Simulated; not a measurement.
CH$_{2}$F$_{2}$, charge +1, doublet, at a GFN2-xTB geometry (a state made from the parent by changing its charge; the spin is typed, not shown lowest).

The program was given this input:
Input:
```yaml
crystal:
  periodic: [false, false, false]
  atoms:
    - {symbol: F, position_ang: [-1.07551627, -0.28900724, -0.02479725]}
    - {symbol: C, position_ang: [-0.00385664, 0.44566374, 0.05107919]}
    - {symbol: F, position_ang: [1.08034257, -0.26870898, -0.03912469]}
    - {symbol: H, position_ang: [-0.00338754, 1.07247148, 1.00968852]}
    - {symbol: H, position_ang: [-0.01690937, 1.27299208, -0.74086619]}
basis:
  gaussian:
    orbitals: pcseg-1.json
total_charge: 1
magnetization: {spin_polarized: true, initial_magnetization: 1}
correlation: {method: bccd}
```
The basis file holds pcseg-1 in the JSON format of the Basis Set Exchange.

### Question
Give the total energy at the level BCCD/pcseg-1.

### Answer
-237.8740 Eh

### Question
Predict the number of basis functions from BCCD/pcseg-1.

### Answer
52

### Question
Estimate the coupled-cluster correlation energy (without the perturbative part) that BCCD/pcseg-1 returns for this input.

### Answer
-0.5144 Eh

### Question
What is the computed MP2 correlation energy (BCCD/pcseg-1)?

### Answer
-0.5080 Eh
